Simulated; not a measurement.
Consider the substitution at a C–Si bond: `O=C=C[SiH3]` + NH₃ → `NC=C=O` + SiH₄.

Gas-phase electronic energies from the program, PBE0-D4/def2-TZVP geometries. CCSD(T)/CBS adds triple-zeta CCSD(T) − MP2 to the extrapolated MP2 energy (def2 sets, frozen cores). This one scheme is used for every species. Functionals use def2-TZVPP. B3LYP here is the variant with VWN-RPA as its local correlation; programs differ in this. HSE06 is defined as in plane-wave codes. One conformer a species, not always the lowest.

| level | ΔE (kJ/mol) | difference from CCSD(T)/CBS |
| --- | --- | --- |
| LDA (SPW92) | 115.5 | -15.8 |
| PBE-D4 | 120.6 | -10.7 |
| BLYP-D4 | 118.8 | -12.5 |
| r2SCAN-D4 | 130.7 | -0.6 |
| B97M-V | 132.0 | 0.7 |
| PBE0-D4 | 124.9 | -6.4 |
| B3LYP-D4 | 122.5 | -8.8 |
| r2SCANh-D4 | 131.2 | -0.1 |
| HSE06-D4 | 125.0 | -6.3 |
| BHLYP-D4 | 126.3 | -5.0 |
| CAM-B3LYP-D4 | 121.1 | -10.2 |
| ωB97X-V | 122.2 | -9.1 |
| ωB97M-V | 126.5 | -4.8 |
| B2PLYP | 126.3 | -5.0 |
| revPBE | 119.2 | -12.1 |
| BLYP | 115.9 | -15.4 |
| r2SCAN | 130.2 | -1.1 |
| PBE0 | 123.3 | -8.0 |
| B3LYP | 119.8 | -11.5 |
| r2SCANh | 130.7 | -0.6 |
| r2SCAN0 | 131.1 | -0.2 |
| HSE06 | 123.5 | -7.8 |
| BHLYP | 123.1 | -8.2 |
| CAM-B3LYP | 119.4 | -11.9 |
| LC-ωPBE | 122.9 | -8.4 |
| HF/def2-SVP | 108.6 | -22.7 |
| MP2/def2-SVP | 115.6 | -15.7 |
| CCSD/def2-SVP | 104.6 | -26.7 |
| CCSD(T)/def2-SVP | 105.1 | -26.2 |
| HF/def2-TZVPP | 122.9 | -8.4 |
| MP2/def2-TZVPP | 137.1 | 5.8 |
| SCS-MP2/def2-TZVPP | 130.1 | -1.2 |
| CCSD/def2-TZVPP | 125.9 | -5.4 |
| CCSD(T)/def2-TZVPP | 127.1 | -4.2 |
| HF/def2-QZVPP | 123.7 | -7.6 |
| MP2/def2-QZVPP | 139.8 | 8.5 |
| SCS-MP2/def2-QZVPP | 132.8 | 1.5 |
| HF/CBS(def2) | 123.9 | -7.4 |
| MP2/CBS(def2) | 141.3 | 10.0 |
| CCSD/CBS(def2) | 130.2 | -1.1 |
| CCSD(T)/CBS | 131.3 | 0 |

Largest T1 diagnostic among the species: 0.016.

At CCSD(T), def2-SVP lies −26.2 kJ/mol from the extrapolated value and def2-TZVPP −4.2 kJ/mol. Leaving LDA and LC-ωPBE aside and taking each functional with its dispersion term where it has one, the values spread over 13.3 kJ/mol, from BLYP-D4 to B97M-V. LDA lies −3.5 kJ/mol from PBE without D4. In def2-TZVPP, CCSD(T) changes the Hartree–Fock value by +4.1 kJ/mol (the triples alone add +1.1 kJ/mol) and MP2 changes it by +14.2 kJ/mol.

CCSD(T)/CBS has its own doubt, a few kJ/mol and more with outer-core shells, so smaller differences from it don't rank the levels.

Wall-clock times of runs on species here (4 to 8 atoms): BLYP-D4/def2-TZVPP single point (4 runs), 0.46 to 2.6 s each; CAM-B3LYP-D4/def2-TZVPP single point (4 runs), 0.56 to 4.1 s each; LC-wPBE/def2-TZVPP single point (3 runs), 0.75 to 3.3 s each; wB97X-V/def2-TZVPP single point (4 runs), 1.9 to 9 s each; CCSD(T)/def2-QZVPP single point (2 runs), 10 to 12 s each; PBE0-D4/def2-TZVP vibrational analysis (4 runs), 7.5 to 99 s each. They ran on 2 threads of various AMD EPYC and Arm Neoverse processors (where recorded). Some hosts were shared, so the times are rough. The program was a development build.
